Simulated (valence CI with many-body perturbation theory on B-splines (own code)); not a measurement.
**Hs⁵⁸⁺: calculated level list**

Method: valence CI with perturbative core correlation (CI+MBPT): four valence electrons over a frozen Dirac-Fock core [Kr] 4d10, radial functions for each j: 7 s, 7 p, 7 d, 7 f, 4 g, 2 h, with the one-electron correlation potential Σ1 (screened to all orders), the two-electron term Σ2, the three-electron term Σ3, Breit, model QED; selected single and double excitations, second order for the rest, scaled by the run's own slope (own B-spline code, finite nucleus).

No measured spectrum was set against this ion. As an estimate, large intervals hold to a few tenths of a per cent, small ones and those within an open d or f shell to about a per cent. The list stops below the first excitations out of the core. The start configuration was taken from a lighter ion of the sequence.

Levels 1 to 45 of 107, with energies above the lowest level, (4f5/2^4) J=4. "Leading %" is the weight of the configuration and term that name the level; weights of strongly mixed levels are sums over their largest components and can fall short. In the jj column 3d3/2^4 stands for four electrons in 3d with j = 3/2. Lifetimes count E1, E2, E3, M1 and M2 decay at the calculated energies, and are blank where another channel may lead or the interval is too uncertain; long ones can be off by a factor of two.

| No. | Configuration | Term | J | E (cm⁻¹) | Leading % | g | Lifetime | Leading jj |
| --- | --- | --- | --- | --- | --- | --- | --- | --- |
| 1 | 4f⁴ | ³H | 4 | 0 | 40 | 0.791 |  | 4f5/2^4 (97 %) |
| 2 | 4f⁴ | ³F | 2 | 56062 | 39 | 0.849 | 24.1 s | 4f5/2^4 (99 %) |
| 3 | 4f⁴ | ³P | 0 | 181130 | 60 |  | 101 ms | 4f5/2^4 (98 %) |
| 4 | 4f⁴ | ⁵I | 5 | 252560 | 65 | 0.946 | 1.83 μs | 4f5/2^3 4f7/2 (98 %) |
| 5 | 4f⁴ | ⁵I | 4 | 284030 | 37 | 0.941 | 2.37 μs | 4f5/2^3 4f7/2 (96 %) |
| 6 | 4f⁴ | ⁵F | 1 | 298800 | 57 | 0.276 | 3.78 μs | 4f5/2^3 4f7/2 (99 %) |
| 7 | 4f⁴ | ³K | 6 | 304440 | 44 | 0.959 | 419 μs | 4f5/2^3 4f7/2 (95 %) |
| 8 | 4f⁴ | ³L | 7 | 311300 | 38 | 0.974 | 247 ms | 4f5/2^3 4f7/2 (98 %) |
| 9 | 4f⁴ | ³G | 3 | 314110 | 47 | 0.936 | 5.77 μs | 4f5/2^3 4f7/2 (99 %) |
| 10 | 4f⁴ | ³M | 8 | 315900 | 35 | 0.986 | 1.46 s | 4f5/2^3 4f7/2 (99 %) |
| 11 | 4f⁴ | ⁵G | 2 | 318190 | 38 | 0.784 | 4.21 μs | 4f5/2^3 4f7/2 (99 %) |
| 12 | 4f⁴ | ⁵G | 3 | 326030 | 36 | 1.070 | 1.81 μs | 4f5/2^3 4f7/2 (99 %) |
| 13 | 4f⁴ | ³P | 2 | 340610 | 30 | 1.272 | 11.7 μs | 4f5/2^3 4f7/2 (97 %) |
| 14 | 4f⁴ | ³I | 5 | 361860 | 24 | 1.037 | 25.6 μs | 4f5/2^3 4f7/2 (97 %) |
| 15 | 4f⁴ | ³F | 4 | 395950 | 29 | 1.097 | 38.7 μs | 4f5/2^3 4f7/2 (97 %) |
| 16 | 4f⁴ | ⁵D | 1 | 422990 | 57 | 1.491 | 2.69 μs | 4f5/2^3 4f7/2 (99 %) |
| 17 | 4f⁴ | ³G | 4 | 451020 | 23 | 1.062 | 26.3 μs | 4f5/2^3 4f7/2 (91 %) |
| 18 | 4f⁴ | ³H | 6 | 451860 | 29 | 1.034 | 244 μs | 4f5/2^3 4f7/2 (96 %) |
| 19 | 4f⁴ | ³H | 5 | 483550 | 26 | 1.079 | 31.4 μs | 4f5/2^3 4f7/2 (89 %) |
| 20 | 4f⁴ | ³F | 3 | 484310 | 28 | 1.119 | 62.1 μs | 4f5/2^3 4f7/2 (92 %) |
| 21 | 4f⁴ | ⁵D | 2 | 485660 | 30 | 1.222 | 21.9 μs | 4f5/2^3 4f7/2 (90 %) |
| 22 | 4f⁴ | ⁵I | 6 | 535250 | 63 | 1.019 | 1.01 μs | 4f5/2^2 4f7/2^2 (97 %) |
| 23 | 4f⁴ | ⁵I | 7 | 564910 | 46 | 1.042 | 1.92 μs | 4f5/2^2 4f7/2^2 (96 %) |
| 24 | 4f⁴ | ³M | 8 | 576880 | 39 | 1.052 | 2.13 μs | 4f5/2^2 4f7/2^2 (97 %) |
| 25 | 4f⁴ | ³H | 4 | 584360 | 25 | 0.993 | 1.02 μs | 4f5/2^2 4f7/2^2 (98 %) |
| 26 | 4f⁴ | ⁵I | 5 | 586150 | 21 | 1.076 | 1.34 μs | 4f5/2^2 4f7/2^2 (96 %) |
| 27 | 4f⁴ | ⁵F | 2 | 593720 | 60 | 0.978 | 1.25 μs | 4f5/2^2 4f7/2^2 (99 %) |
| 28 | 4f⁴ | ³G | 3 | 597810 | 43 | 0.960 | 1.35 μs | 4f5/2^2 4f7/2^2 (99 %) |
| 29 | 4f⁴ | ³P | 1 | 609020 | 62 | 1.002 | 1.89 μs | 4f5/2^2 4f7/2^2 (99 %) |
| 30 | 4f⁴ | ⁵S | 2 | 611710 | 43 | 1.320 | 1.51 μs | 4f5/2^2 4f7/2^2 (96 %) |
| 31 | 4f⁴ | ³M | 9 | 612570 | 74 | 1.028 | 2.97 μs | 4f5/2^2 4f7/2^2 (100 %) |
| 32 | 4f⁴ | ³L | 8 | 618590 | 58 | 1.007 | 6.09 μs | 4f5/2^2 4f7/2^2 (99 %) |
| 33 | 4f⁴ | ³F | 4 | 622940 | 42 | 1.200 | 2.07 μs | 4f5/2^2 4f7/2^2 (98 %) |
| 34 | 4f⁴ | ³P | 0 | 631540 | 89 |  | 5.15 μs | 4f5/2^2 4f7/2^2 (99 %) |
| 35 | 4f⁴ | ³I | 6 | 633400 | 44 | 1.024 | 3.38 μs | 4f5/2^2 4f7/2^2 (98 %) |
| 36 | 4f⁴ | ³H | 5 | 633660 | 36 | 1.028 |  | 4f5/2^2 4f7/2^2 (96 %) |
| 37 | 4f⁴ | ³F | 2 | 635300 | 38 | 0.721 | 1.37 μs | 4f5/2^2 4f7/2^2 (99 %) |
| 38 | 4f⁴ | ⁵G | 4 | 638750 | 37 | 1.083 | 1.36 μs | 4f5/2^2 4f7/2^2 (92 %) |
| 39 | 4f⁴ | ³D | 3 | 644660 | 36 | 1.150 | 2.94 μs | 4f5/2^2 4f7/2^2 (96 %) |
| 40 | 4f⁴ | ³I | 7 | 645200 | 35 | 1.030 |  | 4f5/2^2 4f7/2^2 (98 %) |
| 41 | 4f⁴ | ¹I | 6 | 653380 | 33 | 1.057 | 4.21 μs | 4f5/2^2 4f7/2^2 (95 %) |
| 42 | 4f⁴ | ¹N | 10 | 665380 | 59 | 1.032 | 902 μs | 4f5/2^2 4f7/2^2 (98 %) |
| 43 | 4f⁴ | ³H | 4 | 678220 | 40 | 1.090 | 2.28 μs | 4f5/2^2 4f7/2^2 (99 %) |
| 44 | 4f⁴ | ³H | 5 | 683640 | 28 | 1.052 |  | 4f5/2^2 4f7/2^2 (92 %) |
| 45 | 4f⁴ | ³K | 6 | 687530 | 41 | 1.063 | 2.63 μs | 4f5/2^2 4f7/2^2 (97 %) |

Where two levels of one J and parity lie close, their mixing, g and order are uncertain.

The ionisation energy to 4f³ ⁴I°9/2 of the next ion comes out as 3580.2 eV. All 107 levels together are meant to be complete up to 2568100 cm⁻¹.

The calculation behind this took 2.2 min of wall time on one thread of Intel Xeon at 2.3 GHz. The host was shared, so the time is rough.
